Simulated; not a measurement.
Input (PBE0/def2-TZVPD):

Input:
```yaml
crystal:
  periodic: [false, false, false]
  atoms:
    - {symbol: O, position_ang: [0.01915060, -0.02033157, -1.25607661]}
    - {symbol: N, position_ang: [-0.00000000, 0.00000000, -0.00000000]}
    - {symbol: O, position_ang: [1.04214260, 0.28880183, 0.63956302]}
    - {symbol: O, position_ang: [-1.06129321, -0.26847027, 0.61651359]}
basis:
  gaussian:
    orbitals: def2-TZVPD
hamiltonian:
  xc: {name: PBE0}
total_charge: -1
output: {forces: true}
```

Output:

```
Functional definition: PBE0
integrals: 0.05 GiB planned
731 factors; their error is unknown
mean field: 0.56 GiB planned
mean field evaluation 1: about -7618.8629 eV, gradient 5.9e1 eV
mean field evaluation 2: about -7606.7782 eV, gradient 1.1e2 eV
mean field evaluation 4: about -7624.5998 eV, gradient 1.1e0 eV
mean field evaluation 8: about -7624.6369 eV, gradient 2.7e-2 eV
mean field evaluation 16: about -7624.6369 eV, gradient 2.3e-5 eV
mean field -7624.63687761 eV, -280.2002370878 hartree, gradient 2.3e-5 eV, S^2 0.000000; 0 other end points of the search recorded, 0 dependent functions left out
the calculation of the forces begins
reference -7624.63691303 eV, -280.2002383893 hartree; 16, 16 occupied and 141, 141 virtual orbitals, 731 factors
Total energy: -7624.63691303 eV, -280.2002383893 hartree
Atom 0 at     0.019151    -0.020332    -1.256077 Å, force    -0.010540     0.011190     0.691328 eV/Å
Atom 1 at    -0.000000     0.000000    -0.000000 Å, force     0.000000    -0.000000    -0.000026 eV/Å
Atom 2 at     1.042143     0.288802     0.639563 Å, force    -0.573566    -0.158948    -0.351994 eV/Å
Atom 3 at    -1.061293    -0.268470     0.616514 Å, force     0.584105     0.147758    -0.339308 eV/Å
Dipole moment:     0.000000    -0.000000    -0.000000 e Å
```
